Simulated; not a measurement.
All-electron atom: Ts in [Rn] 5f14 6d10 7s2 7p5 (a chosen configuration; the ground configuration is not known).

All-electron calculation, scalar-relativistic Kohn-Sham, r2SCAN, spin-polarised, spherical densities, finite nucleus; open shells are filled with parallel spins first (spin-orbit coupling, left out, can overturn this in heavy ions); meta-GGA in the generalised Kohn-Sham scheme; Fermi nuclear charge, rms radius 6.13 fm (estimated from 0.836 A^(1/3) + 0.57 fm). Program: a radial shooting solver on a logarithmic mesh with Libxc functionals.

Energy parts (hartree):
| part | energy |
|---|---|
| total | -52895.7195 |
| kinetic | 73115.5638 |
| electron-nucleus | -143734.9653 |
| Hartree | 18465.8558 |
| exchange-correlation | -742.1737 |

Orbitals (lengths in bohr, moments of r in powers of bohr):
orbital  occ.  eigenvalue (hartree)      <r^4>   <1/r>
1s up       1             -7992.558  4.633e-08   211.8
1s down     1             -7992.558  4.633e-08   211.8
2s up       1             -1667.269  5.444e-06   49.94
2s down     1             -1667.268  5.444e-06   49.94
2p up       3             -1208.485  7.371e-06   33.38
2p down     3             -1208.485  7.371e-06   33.38
3s up       1             -452.9774  0.0001964   17.52
3s down     1             -452.9771  0.0001964   17.52
3p up       3             -331.1672  0.0003176   13.10
3p down     3             -331.1670  0.0003176   13.10
3d up       5             -264.0196  0.0002618   11.66
3d down     5             -264.0194  0.0002618   11.66
4s up       1             -133.1581   0.003641   7.605
4s down     1             -133.1577   0.003641   7.605
4p up       3             -93.78450   0.006311   5.996
4p down     3             -93.78412   0.006311   5.996
4d up       5             -68.19712   0.007739   5.328
4d down     5             -68.19670   0.007739   5.328
4f up       7             -45.38918   0.006850   4.944
4f down     7             -45.38877   0.006850   4.944
5s up       1             -36.51020    0.05142   3.601
5s down     1             -36.50905    0.05142   3.601
5p up       3             -23.34754    0.09778   2.884
5p down     3             -23.34668    0.09777   2.884
5d up       5             -13.83518     0.1622   2.476
5d down     5             -13.83422     0.1621   2.476
6s up       1              -7.66866     0.7929   1.692
6s down     1              -7.66611     0.7936   1.691
5f up       7              -5.22614     0.3255   2.067
5f down     7              -5.22482     0.3255   2.067
6p up       3              -3.86865      1.970   1.293
6p down     3              -3.86767      1.967   1.293
6d up       5              -1.17921      6.784  0.9606
6d down     5              -1.17566      6.623  0.9634
7s up       1              -0.93926      23.67  0.6905
7s down     1              -0.92055      22.92  0.6972
7p up       3              -0.24760      132.1  0.4465
7p down     2              -0.21907      143.3  0.4430

The highest occupied level is 7p down at -5.961 eV. The density falls to 0.001 e/bohr^3 at r = 4.84 bohr. The electron density at the nucleus is 6.515e+07 e/bohr^3 (large components only).

Cost: the run behind this took 0.33 s (wall time) on one thread (processor not recorded).
